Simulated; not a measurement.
Nudged elastic band run: CH$_{6}$B$_{2}$ClNO

input.yaml

```yaml
crystal:
  periodic: [false, false, false]
  atoms:
    - { symbol: B, position_ang: [-0.134702, -2.438589, 0.166822] }
    - { symbol: O, position_ang: [0.103727, -1.122271, 0.1641] }
    - { symbol: B, position_ang: [-0.683973, -0.056139, 0.470685] }
    - { symbol: Cl, position_ang: [-2.243683, -0.25313, 1.371418] }
    - { symbol: "N", position_ang: [-0.302083, 1.227837, 0.125619] }
    - { symbol: C, position_ang: [0.927972, 1.581845, -0.599033] }
    - { symbol: H, position_ang: [0.74971, -3.145551, -0.10615] }
    - { symbol: H, position_ang: [-1.185638, -2.871787, 0.41891] }
    - { symbol: H, position_ang: [-0.890006, 2.022454, 0.375722] }
    - { symbol: H, position_ang: [1.551572, 2.251379, -0.003239] }
    - { symbol: H, position_ang: [1.488722, 0.672615, -0.806352] }
    - { symbol: H, position_ang: [0.695481, 2.076037, -1.544601] }
basis:
  gaussian: { orbitals: STO-3G }
hamiltonian:
  xc: hf
neb:
  order_check: false
  images: 7
  f_tol: 0.05
  max_iterations: 57
  final_atoms:
    - { symbol: B, position_ang: [-0.34152007, -1.58330847, 0.09611799] }
    - { symbol: O, position_ang: [0.52367979, -2.1058617, 0.97438001] }
    - { symbol: B, position_ang: [-0.98580667, -0.04874463, 0.37338512] }
    - { symbol: Cl, position_ang: [-2.63598413, 0.04672441, 1.13217633] }
    - { symbol: "N", position_ang: [-0.40987214, 1.16018112, 0.05270723] }
    - { symbol: C, position_ang: [0.91150633, 1.37368553, -0.56079438] }
    - { symbol: H, position_ang: [-0.65229228, -2.19592022, -0.84771308] }
    - { symbol: H, position_ang: [0.80869071, -3.01318848, 0.72516662] }
    - { symbol: H, position_ang: [-0.90387774, 2.03427021, 0.24664836] }
    - { symbol: H, position_ang: [1.55611257, 1.9589266, 0.09804346] }
    - { symbol: H, position_ang: [1.38860116, 0.41368011, -0.74565996] }
    - { symbol: H, position_ang: [0.81786147, 1.90425551, -1.5105567] }
  initial_path:
    images:
      - { positions_ang: [[-0.134702, -2.438589, 0.166822], [0.103727, -1.122271, 0.1641], [-0.683973, -0.056139, 0.470685], [-2.243683, -0.25313, 1.371418], [-0.302083, 1.227837, 0.125619], [0.927972, 1.581845, -0.599033], [0.74971, -3.145551, -0.10615], [-1.185638, -2.871787, 0.41891], [-0.890006, 2.022454, 0.375722], [1.551572, 2.251379, -0.003239], [1.488722, 0.672615, -0.806352], [0.695481, 2.076037, -1.544601]] }
      - { positions_ang: [[-0.08945283, -2.41269594, 0.12024671], [-0.06941752, -1.21527382, 0.38340974], [-0.71794397, -0.08071878, 0.46828739], [-2.27127532, -0.11610318, 0.96536091], [-0.15363962, 1.14849019, 0.25524923], [0.88737894, 1.53625747, -0.60927536], [0.86214659, -2.94931981, -0.11531127], [-1.14498703, -2.80555584, 0.46654043], [-0.70731113, 1.951916, 0.58099593], [1.55276722, 2.22539131, -0.11733103], [1.41684506, 0.64047001, -0.90387425], [0.51198862, 2.02184238, -1.46039742]] }
      - { positions_ang: [[-0.04420366, -2.38680289, 0.07367142], [-0.24256204, -1.30827665, 0.60271947], [-0.75191494, -0.10529856, 0.46588977], [-2.29886764, 0.02092364, 0.55930383], [-0.00519625, 1.06914338, 0.38487946], [0.84678588, 1.49066993, -0.61951771], [0.97458318, -2.75308861, -0.12447255], [-1.10433607, -2.73932467, 0.51417086], [-0.52461626, 1.881378, 0.78626986], [1.55396244, 2.19940363, -0.23142306], [1.34496811, 0.60832502, -1.0013965], [0.32849624, 1.96764777, -1.37619385]] }
      - { positions_ang: [[0.0010455, -2.36090983, 0.02709613], [-0.41570656, -1.40127947, 0.82202921], [-0.78588591, -0.12987833, 0.46349216], [-2.32645995, 0.15795046, 0.15324674], [0.14324713, 0.98979657, 0.51450969], [0.80619282, 1.4450824, -0.62976007], [1.08701977, -2.55685742, -0.13363382], [-1.0636851, -2.67309351, 0.56180129], [-0.34192139, 1.81084, 0.9915438], [1.55515766, 2.17341594, -0.34551509], [1.27309117, 0.57618003, -1.09891875], [0.14500387, 1.91345315, -1.29199027]] }
      - { positions_ang: [[0.04629467, -2.33501677, -0.01947916], [-0.58885108, -1.49428229, 1.04133894], [-0.81985688, -0.15445811, 0.46109454], [-2.35405227, 0.29497729, -0.25281034], [0.29169051, 0.91044976, 0.64413992], [0.76559976, 1.39949487, -0.64000242], [1.19945636, -2.36062622, -0.14279509], [-1.02303413, -2.60686234, 0.60943171], [-0.15922652, 1.74030201, 1.19681773], [1.55635288, 2.14742826, -0.45960712], [1.20121423, 0.54403504, -1.19644101], [-0.03848851, 1.85925853, -1.2077867]] }
      - { positions_ang: [[-0.05065901, -2.1470897, 0.00942013], [-0.31071836, -1.64717715, 1.02459921], [-0.86134433, -0.12802974, 0.43916719], [-2.42453524, 0.23291407, 0.09343633], [0.11629985, 0.9728826, 0.49628175], [0.80207641, 1.39304253, -0.62020041], [0.7365192, -2.31944972, -0.31902459], [-0.56510292, -2.70844388, 0.63836544], [-0.34538933, 1.81379406, 0.95927539], [1.5562928, 2.10030284, -0.32019447], [1.24806096, 0.51144631, -1.08374575], [0.17559898, 1.87050778, -1.2834792]] }
      - { positions_ang: [[-0.1476127, -1.95916262, 0.03831941], [-0.03258565, -1.800072, 1.00785947], [-0.90283178, -0.10160137, 0.41723983], [-2.4950182, 0.17085085, 0.43968299], [-0.05909082, 1.03531544, 0.34842358], [0.83855305, 1.3865902, -0.6003984], [0.27358204, -2.27827322, -0.49525409], [-0.10717171, -2.81002541, 0.66729917], [-0.53155213, 1.88728611, 0.72173304], [1.55623272, 2.05317743, -0.18078183], [1.2949077, 0.47885758, -0.97105049], [0.38968648, 1.88175702, -1.3591717]] }
      - { positions_ang: [[-0.24456639, -1.77123555, 0.0672187], [0.24554707, -1.95296685, 0.99111974], [-0.94431923, -0.075173, 0.39531248], [-2.56550117, 0.10878763, 0.78592966], [-0.23448148, 1.09774828, 0.2005654], [0.87502969, 1.38013787, -0.58059639], [-0.18935512, -2.23709672, -0.67148358], [0.3507595, -2.91160694, 0.69623289], [-0.71771494, 1.96077816, 0.4841907], [1.55617265, 2.00605201, -0.04136918], [1.34175443, 0.44626884, -0.85835522], [0.60377397, 1.89300627, -1.4348642]] }
      - { positions_ang: [[-0.34152007, -1.58330847, 0.09611799], [0.52367979, -2.1058617, 0.97438001], [-0.98580667, -0.04874463, 0.37338512], [-2.63598413, 0.04672441, 1.13217633], [-0.40987214, 1.16018112, 0.05270723], [0.91150633, 1.37368553, -0.56079438], [-0.65229228, -2.19592022, -0.84771308], [0.80869071, -3.01318848, 0.72516662], [-0.90387774, 2.03427021, 0.24664836], [1.55611257, 1.9589266, 0.09804346], [1.38860116, 0.41368011, -0.74565996], [0.81786147, 1.90425551, -1.5105567]] }
```

Command:

```bash
$ dft run input.yaml --threads 1 --pin off --max-ram 2048MiB --backend cpu --events-out ev --progress --plain --runs-dir out
```

Output, in part (warnings, iteration lines, the closing report on the highest movable image, with atoms numbered from 0):

```
NEB end point (image 0): max|allowed force component| = 1.576e-2 eV/Å (the criterion of neb.relax_end_points is 1.000e-2)
NEB end point (image 8): max|allowed force component| = 1.950e-2 eV/Å (the criterion of neb.relax_end_points is 1.000e-2)
NEB iter   1: max|band force component| = 6.269e1 eV/Å  barrier→ = 27.5992 eV  barrier← = 25.7854 eV  Δτ_max = 0.2000 Å  (300 SCF iters)
NEB iter   2: max|band force component| = 2.514e1 eV/Å  barrier→ = 15.9597 eV  barrier← = 14.1459 eV  Δτ_max = 0.2000 Å  (222 SCF iters)
NEB iter   3: max|band force component| = 1.021e1 eV/Å  barrier→ = 7.4482 eV  barrier← = 5.6344 eV  Δτ_max = 0.1993 Å  (218 SCF iters)
NEB iter   4: max|band force component| = 4.615e0 eV/Å  barrier→ = 4.7573 eV  barrier← = 2.9434 eV  Δτ_max = 0.1972 Å  (217 SCF iters)
NEB iter   5: max|band force component| = 3.595e0 eV/Å  barrier→ = 3.4675 eV  barrier← = 1.6536 eV  Δτ_max = 0.1978 Å  (218 SCF iters)
NEB iter   6: max|band force component| = 3.130e0 eV/Å  barrier→ = 3.3301 eV  barrier← = 1.5163 eV  Δτ_max = 0.2000 Å  (212 SCF iters)
NEB iter   7: max|band force component| = 2.598e0 eV/Å  barrier→ = 3.2910 eV  barrier← = 1.4772 eV  Δτ_max = 0.2000 Å  (202 SCF iters)
NEB iter   8: max|band force component| = 1.028e0 eV/Å  barrier→ = 3.3627 eV  barrier← = 1.5489 eV  Δτ_max = 0.2000 Å  (209 SCF iters)
NEB iter   9: max|band force component| = 1.081e0 eV/Å  barrier→ = 3.3697 eV  barrier← = 1.5559 eV  Δτ_max = 0.1006 Å  (208 SCF iters)
NEB iter  10: max|band force component| = 1.047e0 eV/Å  barrier→ = 3.2513 eV  barrier← = 1.4375 eV  Δτ_max = 0.0501 Å  (211 SCF iters)
NEB iter  11: max|band force component| = 8.011e-1 eV/Å  barrier→ = 3.2111 eV  barrier← = 1.3973 eV  Δτ_max = 0.0502 Å  (178 SCF iters)
NEB iter  12: max|band force component| = 6.731e-1 eV/Å  barrier→ = 3.1389 eV  barrier← = 1.3251 eV  Δτ_max = 0.0997 Å  (173 SCF iters)
NEB iter  13: max|band force component| = 6.655e-1 eV/Å  barrier→ = 2.9210 eV  barrier← = 1.1072 eV  Δτ_max = 0.1005 Å  (201 SCF iters)
NEB iter  14: max|band force component| = 5.793e-1 eV/Å  barrier→ = 2.6755 eV  barrier← = 0.8617 eV  Δτ_max = 0.1006 Å  (219 SCF iters)
NEB iter  15: max|band force component| = 2.326e0 eV/Å  barrier→ = 2.4953 eV  barrier← = 0.6815 eV  CI = image 6  Δτ_max = 0.1007 Å  (196 SCF iters)
NEB iter  16: max|band force component| = 2.527e0 eV/Å  barrier→ = 2.7889 eV  barrier← = 0.9751 eV  CI = image 6  Δτ_max = 0.2000 Å  (175 SCF iters)
NEB iter  17: max|band force component| = 3.765e0 eV/Å  barrier→ = 3.3580 eV  barrier← = 1.5442 eV  CI = image 6  Δτ_max = 0.2000 Å  (197 SCF iters)
NEB iter  18: max|band force component| = 5.062e0 eV/Å  barrier→ = 4.1177 eV  barrier← = 2.3039 eV  CI = image 6  Δτ_max = 0.2000 Å  (205 SCF iters)
NEB iter  19: max|band force component| = 5.090e0 eV/Å  barrier→ = 4.8716 eV  barrier← = 3.0578 eV  CI = image 6  Δτ_max = 0.1983 Å  (207 SCF iters)
NEB iter  20: max|band force component| = 7.237e0 eV/Å  barrier→ = 6.4890 eV  barrier← = 4.6752 eV  CI = image 6  Δτ_max = 0.2000 Å  (200 SCF iters)
NEB iter  21: max|band force component| = 7.395e0 eV/Å  barrier→ = 6.9819 eV  barrier← = 5.1681 eV  CI = image 6  Δτ_max = 0.2000 Å  (207 SCF iters)
NEB iter  22: max|band force component| = 9.489e0 eV/Å  barrier→ = 8.5734 eV  barrier← = 6.7596 eV  CI = image 6  Δτ_max = 0.1978 Å  (202 SCF iters)
NEB iter  23: max|band force component| = 9.860e0 eV/Å  barrier→ = 10.5149 eV  barrier← = 8.7011 eV  CI = image 6  Δτ_max = 0.1989 Å  (200 SCF iters)
NEB iter  24: max|band force component| = 7.827e0 eV/Å  barrier→ = 10.9360 eV  barrier← = 9.1222 eV  CI = image 6  Δτ_max = 0.1991 Å  (207 SCF iters)
NEB iter  25: max|band force component| = 5.629e0 eV/Å  barrier→ = 10.3034 eV  barrier← = 8.4896 eV  CI = image 6  Δτ_max = 0.1997 Å  (211 SCF iters)
NEB iter  26: max|band force component| = 4.770e0 eV/Å  barrier→ = 9.6661 eV  barrier← = 7.8523 eV  CI = image 6  Δτ_max = 0.1992 Å  (206 SCF iters)
NEB iter  27: max|band force component| = 4.433e0 eV/Å  barrier→ = 8.9751 eV  barrier← = 7.1613 eV  CI = image 6  Δτ_max = 0.1999 Å  (205 SCF iters)
NEB iter  28: max|band force component| = 1.709e0 eV/Å  barrier→ = 8.4936 eV  barrier← = 6.6798 eV  CI = image 6  Δτ_max = 0.2000 Å  (204 SCF iters)
NEB iter  29: max|band force component| = 1.259e0 eV/Å  barrier→ = 8.3391 eV  barrier← = 6.5252 eV  CI = image 6  Δτ_max = 0.2000 Å  (217 SCF iters)
NEB iter  30: max|band force component| = 1.006e0 eV/Å  barrier→ = 8.2978 eV  barrier← = 6.4839 eV  CI = image 6  Δτ_max = 0.2000 Å  (197 SCF iters)
NEB iter  31: max|band force component| = 4.420e-1 eV/Å  barrier→ = 8.2830 eV  barrier← = 6.4692 eV  CI = image 6  Δτ_max = 0.1992 Å  (189 SCF iters)
NEB iter  32: max|band force component| = 4.646e-1 eV/Å  barrier→ = 8.2804 eV  barrier← = 6.4666 eV  CI = image 6  Δτ_max = 0.1001 Å  (193 SCF iters)
NEB iter  33: max|band force component| = 4.167e-1 eV/Å  barrier→ = 8.2792 eV  barrier← = 6.4654 eV  CI = image 6  Δτ_max = 0.1003 Å  (180 SCF iters)
NEB iter  34: max|band force component| = 3.828e-1 eV/Å  barrier→ = 8.2775 eV  barrier← = 6.4637 eV  CI = image 6  Δτ_max = 0.0997 Å  (192 SCF iters)
NEB iter  35: max|band force component| = 7.004e-1 eV/Å  barrier→ = 8.2762 eV  barrier← = 6.4624 eV  CI = image 6  Δτ_max = 0.0500 Å  (188 SCF iters)
NEB iter  36: max|band force component| = 5.025e-1 eV/Å  barrier→ = 8.2751 eV  barrier← = 6.4613 eV  CI = image 6  Δτ_max = 0.0500 Å  (176 SCF iters)
NEB iter  37: max|band force component| = 4.410e-1 eV/Å  barrier→ = 8.2741 eV  barrier← = 6.4603 eV  CI = image 6  Δτ_max = 0.1001 Å  (179 SCF iters)
NEB iter  38: max|band force component| = 4.134e-1 eV/Å  barrier→ = 8.2734 eV  barrier← = 6.4595 eV  CI = image 6  Δτ_max = 0.1999 Å  (184 SCF iters)
NEB iter  39: max|band force component| = 2.904e-1 eV/Å  barrier→ = 8.2727 eV  barrier← = 6.4589 eV  CI = image 6  Δτ_max = 0.1984 Å  (183 SCF iters)
NEB iter  40: max|band force component| = 3.892e-1 eV/Å  barrier→ = 8.2721 eV  barrier← = 6.4583 eV  CI = image 6  Δτ_max = 0.0806 Å  (181 SCF iters)
NEB iter  41: max|band force component| = 2.292e-1 eV/Å  barrier→ = 8.2718 eV  barrier← = 6.4580 eV  CI = image 6  Δτ_max = 0.1000 Å  (178 SCF iters)
NEB iter  42: max|band force component| = 1.925e-1 eV/Å  barrier→ = 8.2716 eV  barrier← = 6.4577 eV  CI = image 6  Δτ_max = 0.0995 Å  (193 SCF iters)
NEB iter  43: max|band force component| = 4.857e-1 eV/Å  barrier→ = 8.2713 eV  barrier← = 6.4574 eV  CI = image 6  Δτ_max = 0.0500 Å  (177 SCF iters)
NEB iter  44: max|band force component| = 3.157e-1 eV/Å  barrier→ = 8.2699 eV  barrier← = 6.4561 eV  CI = image 6  Δτ_max = 0.0499 Å  (177 SCF iters)
NEB iter  45: max|band force component| = 4.676e-1 eV/Å  barrier→ = 8.2760 eV  barrier← = 6.4622 eV  CI = image 6  Δτ_max = 0.0250 Å  (175 SCF iters)
NEB iter  46: max|band force component| = 6.019e-1 eV/Å  barrier→ = 8.2689 eV  barrier← = 6.4550 eV  CI = image 6  Δτ_max = 0.0250 Å  (179 SCF iters)
NEB iter  47: max|band force component| = 4.061e-1 eV/Å  barrier→ = 8.2704 eV  barrier← = 6.4566 eV  CI = image 6  Δτ_max = 0.0499 Å  (182 SCF iters)
NEB iter  48: max|band force component| = 4.904e-2 eV/Å  barrier→ = 8.2713 eV  barrier← = 6.4575 eV  CI = image 6  Δτ_max = 0.0000 Å  (524 SCF iters)
Total energy: -18278.14694613 eV, -671.7095108975 hartree
Atom 0 at    -0.386219    -1.896664    -0.650135 Å, force    -0.003960     0.006371    -0.003509 eV/Å
Atom 1 at    -0.043826    -1.523408     0.658128 Å, force    -0.014573     0.022746    -0.017408 eV/Å
Atom 2 at    -0.843974    -0.361417     0.346320 Å, force     0.011706    -0.008684     0.004231 eV/Å
Atom 3 at    -2.511470    -0.423626     1.097539 Å, force    -0.002657     0.001280     0.001263 eV/Å
Atom 4 at    -0.216068     0.919289     0.217329 Å, force    -0.003254    -0.000322     0.003890 eV/Å
Atom 5 at     1.077000     1.174725    -0.417624 Å, force    -0.006464    -0.003084     0.000335 eV/Å
Atom 6 at    -0.942910    -1.327445    -1.487526 Å, force     0.001063    -0.007258    -0.002395 eV/Å
Atom 7 at     0.312131    -2.079522     1.386389 Å, force     0.008617    -0.015201     0.015036 eV/Å
Atom 8 at    -0.628744     1.725392     0.677605 Å, force     0.000008    -0.000451     0.001514 eV/Å
Atom 9 at     1.120023     2.199076    -0.787277 Å, force     0.003590     0.000084    -0.004689 eV/Å
Atom 10 at     1.922670     1.029721     0.262789 Å, force     0.000360     0.003488    -0.001497 eV/Å
Atom 11 at     1.218486     0.508579    -1.269635 Å, force     0.005562     0.001032     0.003231 eV/Å
Dipole moment:     0.768671    -0.037058     0.269941 e Å
```

It converged. The profile has 2 maxima (images 2, 6) with wells between them (image 3): this band takes more than one step, which may be the mechanism or a detour left from its start path. Neighbouring images differ by up to 6.4 eV, so the band resolves the path poorly. A vibrational analysis at the climbing image gives 2 clearly imaginary modes (1493i, 120i cm⁻¹): a point of higher order. A lower path may pass nearby, or the ends, which weren't checked, may share the extra mode. The orbitals stay closed-shell, which can raise the energy where a bond breaks towards radicals; this wasn't checked here. Limits of this set-up: minimal basis.

Final band (atoms are numbered from 1 in the order of the input):

```csv
image,path coordinate (Å),energy (kJ/mol),B1–H8 (Å),O2–B3 (Å),B1–B3 (Å)
0,0.00,0.0,1.16,1.36,2.46
1,1.45,0.9,1.17,1.36,2.47
2,2.89,9.7,1.17,1.33,2.59
3,4.34,3.1,1.16,1.35,2.49
4,5.78,7.3,1.16,1.35,2.48
5,7.22,242.7,1.20,1.32,2.29
6,8.66,798.1,2.16,1.44,1.89
7,12.24,180.2,1.94,2.61,1.69
8,15.82,175.0,1.94,2.62,1.69
```

Run time: 16 min on 1 thread of Intel(R) Xeon(R) Processor @ 2.50GHz (Skylake/Cascade Lake) (shared host), peak memory 0.11 GiB.
